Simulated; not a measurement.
Reactions of `N[CH]([SiH3])[InH2]`.

Isolated molecules relaxed with PBE0-D4/def2-TZVP; ΔE leaves out vibrations. CCSD(T)/CBS adds triple-zeta CCSD(T) − MP2 to the extrapolated MP2 energy (def2 sets, frozen cores). This one scheme is used for every species. Functionals use def2-TZVPP. def2 core potentials past Kr. For As, Ge, In outer-core shells are correlated without core-valence functions, which leaves a few kJ/mol of doubt a bond. Scalar relativity is left out up to krypton. Each species was taken in one conformer, which may not be the lowest. Close contacts that the SMILES don't draw, and that count in the energies: In···Cl 2.92 Å in `[SiH3][CH](Cl)[InH2]`.

```
                                                                                 reaction  CCSD(T)/CBS(def2) (kJ/mol)
  `N[CH]([SiH3])[InH2]` + `NC([SiH3])[AsH2]` → `N[CH]([AsH2])[InH2]` + `NC([SiH3])[SiH3]`                           ?
         `N[CH]([SiH3])[InH2]` + `[SiH3]N[SiH3]` → `[SiH3][N]([SiH3])[InH2]` + `NC[SiH3]`                         -73
                                             `N[CH]([SiH3])[InH2]` → `C[N]([SiH3])[InH2]`                        -122
`N[CH]([SiH3])[InH2]` + `O[SiH2][BH][GeH3]` → `[SiH3][SiH2][BH][GeH3]` + `N[CH](O)[InH2]`                         127
                                        `N[CH]([SiH3])[InH2]` → `N[CH2][InH2]` + `[SiH2]`                         233
                    `N[CH]([SiH3])[InH2]` + `O[AsH]O` → `O[AsH][SiH3]` + `N[CH](O)[InH2]`                           ?
                             `N[CH]([SiH3])[InH2]` + SiH₄ → `NC([SiH3])[SiH3]` + `[InH3]`                           ?
                           `N[CH]([SiH3])[InH2]` + `CCS` → `C[CH2][InH2]` + `NC([SiH3])S`                          -1
  `N[CH]([SiH3])[InH2]` + `[OH][Ge][O][SiH3]` → `[SiH3][O][Ge][O][SiH3]` + `N[CH2][InH2]`                        -101
                               `N[CH]([SiH3])[InH2]` + HCl → `[SiH3][CH](Cl)[InH2]` + NH₃                         -44
```

Fill in the missing values. (Estimate.)

Computed: `N[CH]([SiH3])[InH2]` + `NC([SiH3])[AsH2]` → `N[CH]([AsH2])[InH2]` + `NC([SiH3])[SiH3]`: -0.7 kJ/mol; `N[CH]([SiH3])[InH2]` + `O[AsH]O` → `O[AsH][SiH3]` + `N[CH](O)[InH2]`: +47.5 kJ/mol; `N[CH]([SiH3])[InH2]` + SiH₄ → `NC([SiH3])[SiH3]` + `[InH3]`: -8.7 kJ/mol.

Largest T1 diagnostic: 0.015, for `C[N]([SiH3])[InH2]`.

Wall times of runs on species here (2 to 13 atoms): PBE0-D4/def2-TZVPP single point (25 runs), 0.2 to 5.5 s each on 2 to 4 threads, plus one NVIDIA H100 GPU for one of the runs; PBE0-D4/def2-TZVP relaxation (25 runs), 0.65 s to 1.7 min each on 2 to 4 threads, plus one NVIDIA H100 GPU for one of the runs; CCSD(T)/def2-TZVPP single point (25 runs), 0.25 s to 5.5 min each on 2 to 4 threads, plus one NVIDIA H100 GPU for 3 of the runs; PBE0-D4/def2-TZVP vibrational analysis (22 runs), 0.9 s to 4 min each on 2 to 4 threads, plus one NVIDIA H100 GPU for one of the runs. They ran on various AMD EPYC, Arm Neoverse and Intel Xeon processors (where recorded). Some hosts and some GPUs were shared, so the times are rough. The program was a development build.
